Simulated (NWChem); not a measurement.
System: C₂H₄O₂Si; SMILES C1=CO[SiH2]O1

NWChem input:

```
start job
memory heap 200 mb stack 900 mb global 1100 mb
geometry units angstroms noautosym nocenter noautoz
  C      0.000000    -0.668075     1.280365
  C      0.000000     0.668075     1.280365
  O      0.000000     1.262306     0.020077
  Si     0.000000     0.000000    -1.103577
  O      0.000000    -1.262306     0.020077
  H      0.000000    -1.342884     2.124703
  H      0.000000     1.342884     2.124703
  H     -1.215325     0.000000    -1.954604
  H      1.215325     0.000000    -1.954604
end
basis spherical
  * library def2-svp
end
dft
  xc pbe0
  iterations 150
end
cosmo
  do_cosmo_smd true
  solvent dmf
end
task dft energy
```

Parts of the log:

```
             Northwest Computational Chemistry Package (NWChem) 7.3.0
             --------------------------------------------------------

                             Geometry "geometry" -> ""
                             -------------------------

 Output coordinates in angstroms (scale by  1.889725989 to convert to a.u.)

  No.       Tag          Charge          X              Y              Z
 ---- ---------------- ---------- -------------- -------------- --------------
    1 C                    6.0000     0.00000000    -0.66807500     1.28036500
    2 C                    6.0000     0.00000000     0.66807500     1.28036500
    3 O                    8.0000     0.00000000     1.26230600     0.02007700
    4 Si                  14.0000     0.00000000     0.00000000    -1.10357700
    5 O                    8.0000     0.00000000    -1.26230600     0.02007700
    6 H                    1.0000     0.00000000    -1.34288400     2.12470300
    7 H                    1.0000     0.00000000     1.34288400     2.12470300
    8 H                    1.0000    -1.21532500     0.00000000    -1.95460400
    9 H                    1.0000     1.21532500     0.00000000    -1.95460400

 Effective nuclear repulsion energy (a.u.)     232.6877479529

                                 NWChem DFT Module
                                 -----------------

 Summary of "ao basis" -> "ao basis" (spherical)
 ------------------------------------------------------------------------------
       Tag                 Description            Shells   Functions and Types
 ---------------- ------------------------------  ------  ---------------------
 C                          def2-svp                 6       14   3s2p1d
 O                          def2-svp                 6       14   3s2p1d
 Si                         def2-svp                 8       18   4s3p1d
 H                          def2-svp                 3        5   2s1p

 in cosmo_initialize ...
 calling solv_data for solv:dmf

 solvent parameters
 solvname_short: dmf
 solvname_long:  N,N-dimethylformamide
 dielec:       37.2190
 dielecinf:     2.0463
 nonaqueous SMD model solvent descriptors
 dielec:       37.2190
 sola:          0.0000
 solb:          0.7400
 solc:          0.0000
 solg:         49.5600
 solh:          0.0000
 soln:          1.4305

          ---------------
          -cosmo- solvent
          ---------------
 Cosmo: York-Karplus, doi: 10.1021/jp992097l
 dielectric constant -eps-     =  37.22
 screen = (eps-1)/(eps    )    =   0.97313
 surface charge correction     = lagrangian

   van der Waals surface
 --------------------------

 ---------- ATOMIC COORDINATES (A.U.) ------------ VDWR(ANG.) --
     1    0.00000000   -1.26247869    2.41953902     1.850
     2    0.00000000    1.26247869    2.41953902     1.850
     3    0.00000000    2.38541245    0.03794003     2.294
     4    0.00000000    0.00000000   -2.08545814     2.470
     5    0.00000000   -2.38541245    0.03794003     2.294
     6    0.00000000   -2.53768279    4.01510648     1.200
     7    0.00000000    2.53768279    4.01510648     1.200
     8   -2.29663124    0.00000000   -3.69366598     1.200
     9    2.29663124    0.00000000   -3.69366598     1.200
 number of segments per atom =        128
 number of   points per atom =        128
 atom (   nspa,  nppa )
 ----------------------
    1 (     34,     0 )       0
    2 (     34,     0 )       0
    3 (     62,     0 )       0
    4 (     68,     0 )       0
    5 (     62,     0 )       0
    6 (     52,     0 )       0
    7 (     52,     0 )       0
    8 (     32,     0 )       0
    9 (     32,     0 )       0
 number of -cosmo- surface points =      428
 molecular surface =    126.779 angstrom**2
 molecular volume  =    117.595 angstrom**3
 -lineq- algorithm             =   0
 -bem- low  level              =   3
 -bem- from -octahedral-
 gaussian surface charge width =   4.50000
 degree of switching           =   1.00000
 switching function tolerance  =   0.00010
 atomic radii =
 --------------
    1  6.000  1.850
    2  6.000  1.850
    3  8.000  2.294
    4 14.000  2.470
    5  8.000  2.294
    6  1.000  1.200
    7  1.000  1.200
    8  1.000  1.200
    9  1.000  1.200
 ...... end of -cosmo- initialization ......

 nat:                     9
 ixmem:                  4523
 calling mnsol_interface()
 G(SMD-CDS) energy (kcal/mol)  =     0.233
 SMD-CDS SASA (angstrom**2)    =   131.626

            General Information
            -------------------
          SCF calculation type: DFT
          Wavefunction type:  closed shell.
          No. of atoms     :     9
          No. of electrons :    46
           Alpha electrons :    23
            Beta electrons :    23
          Charge           :     0
          Spin multiplicity:     1
          Use of symmetry is: off; symmetry adaption is: off
          Maximum number of iterations: 150
          AO basis - number of functions:    94
                     number of shells:    44
          Convergence on energy requested:  1.00D-06
          Convergence on density requested:  1.00D-05
          Convergence on gradient requested:  5.00D-04

              XC Information
              --------------
                         PBE0 Method XC Functional
                     Hartree-Fock (Exact) Exchange  0.250
          PerdewBurkeErnzerhof Exchange Functional  0.750
            Perdew 1991 LDA Correlation Functional  1.000 local
           PerdewBurkeErnz. Correlation Functional  1.000 non-local

             Grid Information
             ----------------
          Grid used for XC integration:  medium
          Radial quadrature: Mura-Knowles
          Angular quadrature: Lebedev.
          Tag              B.-S. Rad. Rad. Pts. Rad. Cut. Ang. Pts.
          ---              ---------- --------- --------- ---------
          C                   0.70       49          10.0       434
          O                   0.60       49          10.0       434
          Si                  1.10       88          10.0       590
          H                   0.35       45          11.0       434
          Grid pruning is: on
          Number of quadrature shells:   464
          Spatial weights used:  Erf1

      Superposition of Atomic Density Guess
      -------------------------------------

 Sum of atomic energies:        -515.36758917

      Non-variational initial energy
      ------------------------------

 Total energy =    -517.782948
 1-e energy   =   -1172.043675
 2-e energy   =     421.572979
 HOMO         =      -0.235591
 LUMO         =       0.060613

   convergence    iter        energy       DeltaE   RMS-Dens  Diis-err
 ---------------- ----- ----------------- --------- --------- ---------
     COSMO gas phase
 d= 0,ls=0.0,diis     1   -517.8625556014 -7.51D+02  1.33D-02  7.03D-01
 d= 0,ls=0.0,diis     2   -517.8330950726  2.95D-02  7.33D-03  1.18D+00
 d= 0,ls=0.0,diis     3   -517.9442749765 -1.11D-01  1.34D-03  3.26D-02
 d= 0,ls=0.0,diis     4   -517.9472080234 -2.93D-03  3.70D-04  1.22D-03
 d= 0,ls=0.0,diis     5   -517.9473511400 -1.43D-04  5.73D-05  3.11D-05
  Resetting Diis
 d= 0,ls=0.0,diis     6   -517.9473550247 -3.88D-06  1.23D-05  1.50D-06
 d= 0,ls=0.0,diis     7   -517.9473552054 -1.81D-07  6.60D-06  1.51D-07

   convergence    iter        energy       DeltaE   RMS-Dens  Diis-err
 ---------------- ----- ----------------- --------- --------- ---------
     COSMO solvation phase
 d= 0,ls=0.0,diis     1   -517.9511698791 -3.81D-03  9.48D-04  1.14D-03
 d= 0,ls=0.0,diis     2   -517.9514625614 -2.93D-04  2.37D-04  4.59D-04
 d= 0,ls=0.0,diis     3   -517.9514990541 -3.65D-05  9.02D-05  1.67D-04
 d= 0,ls=0.0,diis     4   -517.9515136692 -1.46D-05  2.62D-05  1.09D-05
 d= 0,ls=0.0,diis     5   -517.9515147999 -1.13D-06  6.68D-06  6.52D-07
 d= 0,ls=0.0,diis     6   -517.9515148778 -7.79D-08  1.50D-06  1.33D-08

         Total DFT energy =     -517.951514877786
      One electron energy =    -1175.288767344067
           Coulomb energy =      474.713970161493
    Exchange-Corr. energy =      -50.100831230791
 Nuclear repulsion energy =      232.687747952860

             COSMO energy =        0.036365582719

 Numeric. integr. density =       46.000004854301

                                COSMO-SMD solvation results
                                ---------------------------

             internal energy in gas <Psi(g)|H|Psi(g)> =      -517.947355205358
         internal energy in solvent <Psi(s)|H|Psi(s)> =      -517.946971868646
                               delta internal energy  =         0.000383336712 (    0.24 kcal/mol)
   total free energy in solvent <Psi(s)|H+V/2|Psi(s)> =      -517.951886702103
 polarization energy contribution <Psi(s)|V/2|Psi(s)> =        -0.004914833456 (   -3.08 kcal/mol)
    total free energy in solvent including G(SMD-CDS) =      -517.951514877786
                       G(SMD-CDS) energy contribution =         0.000371824317 (    0.23 kcal/mol)
     1 M fixed-concentration free energy of solvation =        -0.004159672428 (   -2.61 kcal/mol)

                       DFT Final Molecular Orbital Analysis
                       ------------------------------------

 Vector   21  Occ=2.000000D+00  E=-3.712469D-01
              MO Center= -2.4D-09,  3.6D-06,  7.8D-02, r^2= 2.6D+00
   Bfn.  Coefficient  Atom+Function         Bfn.  Coefficient  Atom+Function
  ----- ------------  ---------------      ----- ------------  ---------------
    33      0.430358  3 O  py                65      0.430357  5 O  py
    36      0.306903  3 O  py                68      0.306902  5 O  py
    51     -0.146186  4 Si py                 3      0.111621  1 C  s
    17     -0.111621  2 C  s                  2      0.104982  1 C  s
    16     -0.104981  2 C  s                 30      0.101950  3 O  s

 Vector   22  Occ=2.000000D+00  E=-3.564392D-01
              MO Center= -1.5D-08,  4.2D-08, -1.2D+00, r^2= 3.3D+00
   Bfn.  Coefficient  Atom+Function         Bfn.  Coefficient  Atom+Function
  ----- ------------  ---------------      ----- ------------  ---------------
    85      0.303971  8 H  s                 90     -0.303971  9 H  s
    50     -0.269604  4 Si px                86      0.187223  8 H  s
    91     -0.187223  9 H  s                  4      0.173352  1 C  px
    18      0.173352  2 C  px                47      0.145099  4 Si px
    53     -0.140149  4 Si px                 7      0.109032  1 C  px

 Vector   23  Occ=2.000000D+00  E=-2.290734D-01
              MO Center= -8.5D-10,  5.4D-09,  6.5D-01, r^2= 2.7D+00
   Bfn.  Coefficient  Atom+Function         Bfn.  Coefficient  Atom+Function
  ----- ------------  ---------------      ----- ------------  ---------------
     4      0.342357  1 C  px                18      0.342357  2 C  px
    32     -0.294611  3 O  px                64     -0.294611  5 O  px
    35     -0.249991  3 O  px                67     -0.249991  5 O  px
     7      0.247457  1 C  px                21      0.247457  2 C  px
    86     -0.169600  8 H  s                 91      0.169600  9 H  s

 Vector   24  Occ=0.000000D+00  E= 2.133370D-02
              MO Center=  4.2D-10, -1.2D-08, -1.3D+00, r^2= 3.3D+00
   Bfn.  Coefficient  Atom+Function         Bfn.  Coefficient  Atom+Function
  ----- ------------  ---------------      ----- ------------  ---------------
    54      1.035904  4 Si py                31     -0.377428  3 O  s
    63      0.377428  5 O  s                 51      0.278619  4 Si py
     3      0.242873  1 C  s                 17     -0.242873  2 C  s
     8      0.213549  1 C  py                22      0.213549  2 C  py
    76      0.175897  6 H  s                 81     -0.175897  7 H  s

 Vector   25  Occ=0.000000D+00  E= 3.688045D-02
              MO Center=  8.5D-10,  1.1D-08,  1.2D+00, r^2= 2.2D+00
   Bfn.  Coefficient  Atom+Function         Bfn.  Coefficient  Atom+Function
  ----- ------------  ---------------      ----- ------------  ---------------
     7      0.649589  1 C  px                21     -0.649589  2 C  px
     4      0.447932  1 C  px                18     -0.447932  2 C  px
    35      0.211188  3 O  px                67     -0.211188  5 O  px
    32      0.173758  3 O  px                64     -0.173758  5 O  px
    56      0.080240  4 Si d -2              77      0.026893  6 H  px

 Vector   26  Occ=0.000000D+00  E= 6.294472D-02
              MO Center=  4.3D-09, -8.5D-10, -1.1D+00, r^2= 3.5D+00
   Bfn.  Coefficient  Atom+Function         Bfn.  Coefficient  Atom+Function
  ----- ------------  ---------------      ----- ------------  ---------------
    55      1.602393  4 Si pz                86      0.624417  8 H  s
    91      0.624417  9 H  s                 31     -0.487589  3 O  s
    63     -0.487589  5 O  s                 45     -0.289695  4 Si s
    46      0.276214  4 Si s                 36      0.179929  3 O  py
    68     -0.179929  5 O  py                52      0.178884  4 Si pz

     Multipole analysis of the density
     ---------------------------------

     L   x y z        total         alpha         beta         nuclear
     -   - - -        -----         -----         ----         -------
     0   0 0 0     -0.000000    -23.000000    -23.000000     46.000000

     1   1 0 0      0.000000      0.000000      0.000000      0.000000
     1   0 1 0      0.000000      0.000000      0.000000      0.000000
     1   0 0 1      0.133311     -0.477332     -0.477332      1.087976

     2   2 0 0    -27.884264    -19.216647    -19.216647     10.549030
     2   1 1 0      0.000000      0.000000      0.000000      0.000000
     2   1 0 1     -0.000000     -0.000000     -0.000000      0.000000
     2   0 2 0    -28.879234    -75.964106    -75.964106    123.048978
     2   0 1 1      0.000000      0.000000      0.000000      0.000000
     2   0 0 2    -21.946646   -106.318051   -106.318051    190.689455
```

Level: PBE0/def2-SVP, SMD on the gas-phase geometry. Structure relaxed at the B3LYP/6-31G* (spherical d) level. Solvent: N,N-dimethylformamide.
